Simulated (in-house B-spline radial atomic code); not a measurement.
The protactinium ion Pa³⁺: 1s1 2s2 2p6 3s2 3p6 3d10 4s2 4p6 4d10 4f14 5s2 5p6 5d10 5f2 6s2 6p6 6d1 (with a hole in an inner shell)

Computed with an all-electron radial atomic-structure program (B-spline basis): Dirac-Hartree-Fock, average of configuration, Fermi nucleus of rms radius 5.69952 fm.

Effective charges: Z_r = [3n² - l(l+1)]/(2<r>) from the radius, Z_e = n√(-2ε) from the energy, and Slater's rules. Values are occupation-weighted means over j. An effective charge above Z reflects the relativistic contraction of the inner shells.

```tsv
shell	electrons	ε (eV)	<r> (bohr)	Z_r	Z_e	Slater
1s	1	-115100	0.01385	108.28	91.98	91.00
2s	2	-21738	0.05696	105.33	79.94	87.70
2p	6	-18562	0.05274	94.80	73.87	87.70
3s	2	-5599.4	0.1479	91.28	60.86	80.75
3p	6	-4679.4	0.1507	82.97	55.64	80.75
3d	10	-3706.2	0.1384	75.86	49.51	70.85
4s	2	-1492.8	0.3214	74.67	41.90	64.25
4p	6	-1180.4	0.3421	67.23	37.26	64.25
4d	10	-811.82	0.3568	58.85	30.90	52.85
4f	14	-436.01	0.3542	50.82	22.64	41.45
5s	2	-367.28	0.6746	55.59	25.98	34.35
5p	6	-265.92	0.7489	48.73	22.10	34.35
5d	10	-140.73	0.8821	39.11	16.08	20.85
6s	2	-83.126	1.484	36.39	14.83	12.55
6p	6	-54.671	1.751	30.27	12.03	12.55
5f	2	-35.599	1.333	23.64	8.09	13.65
6d	1	-27.345	2.506	20.35	8.51	4.00
```

The least bound orbital is 6d5/2 at -27.09 eV, and it is also the most diffuse (<r> = 2.537 bohr). The part-filled 1s shell lies below the filled 6p shell in orbital energy.

Spin-orbit splittings of the orbital energies (j = l + 1/2 above j = l - 1/2 when positive): 2p 3775 eV, 3p 878.6 eV, 3d 179.7 eV, 4p 232 eV, 4d 43.66 eV, 4f 11.23 eV, 5p 54.68 eV, 5d 8.487 eV, 6p 10.25 eV, 5f 0.8311 eV, 6d 0.6335 eV.

For the 1s electron the small component carries 12.5 % of the norm, the zero-frequency Breit interaction raises the level by 182.5 eV, self-energy by 336.7 eV, and vacuum polarisation lowers it by 82.71 eV.

Timing: the calculation behind this took 2.2 s (wall time) on one thread (processor not recorded).
